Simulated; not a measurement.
All-electron atom: Cf4+ in [Rn] 5f8.

All-electron calculation, Dirac Kohn-Sham, PW91, spin-unpolarised, spherical densities, point nucleus; open shells fill j = l - 1/2 first. Program: a radial shooting solver on a logarithmic mesh with Libxc functionals.

Energy parts (hartree):
part                       energy
total                 -33108.7604
kinetic                42297.5861
electron-nucleus      -86935.3965
Hartree                12069.8231
exchange-correlation    -540.7730

Orbitals (lengths in bohr, moments of r in powers of bohr; r(max) is where P^2 peaks; r(90%) holds 90 % of the orbital's charge):
orbital,occ.,eigenvalue (hartree),r(max),r(90%)
1s1/2,2,-4979.865,0.007182,0.0231
2s1/2,2,-954.3769,0.04388,0.0813
2p1/2,2,-921.6940,0.03073,0.0700
2p3/2,4,-727.8638,0.04050,0.0848
3s1/2,2,-246.9304,0.1244,0.197
3p1/2,2,-232.1621,0.1147,0.190
3p3/2,4,-186.7548,0.1340,0.217
3d3/2,4,-164.1457,0.1025,0.193
3d5/2,6,-155.3038,0.1075,0.201
4s1/2,2,-66.41986,0.2760,0.413
4p1/2,2,-59.66141,0.2715,0.414
4p3/2,4,-47.44708,0.3081,0.467
4d3/2,4,-36.93766,0.2949,0.471
4d5/2,6,-34.74963,0.3050,0.486
4f5/2,6,-20.90546,0.2556,0.482
4f7/2,8,-20.30576,0.2600,0.489
5s1/2,2,-16.44627,0.5641,0.830
5p1/2,2,-13.70296,0.5769,0.864
5p3/2,4,-10.59110,0.6501,0.978
5d3/2,4,-6.61158,0.6907,1.10
5d5/2,6,-6.14709,0.7137,1.14
5f5/2,6,-1.81439,0.8512,1.68
5f7/2,2,-1.74671,0.8676,1.72
6s1/2,2,-3.65745,1.176,1.80
6p1/2,2,-2.81654,1.269,2.00
6p3/2,4,-2.27138,1.460,2.31
6d3/2,0,-1.30835,1.838,3.10
6d5/2,0,-1.25855,1.911,3.21
7s1/2,0,-1.22999,2.635,3.89

The highest occupied level is 5f7/2 at -47.531 eV. The density falls to 0.001 e/bohr^3 at r = 3.24 bohr.

Run time: the calculation behind this took 0.23 s of wall time on one thread of Intel Xeon Platinum 8375C. The host was shared with other jobs, which can slow a run.
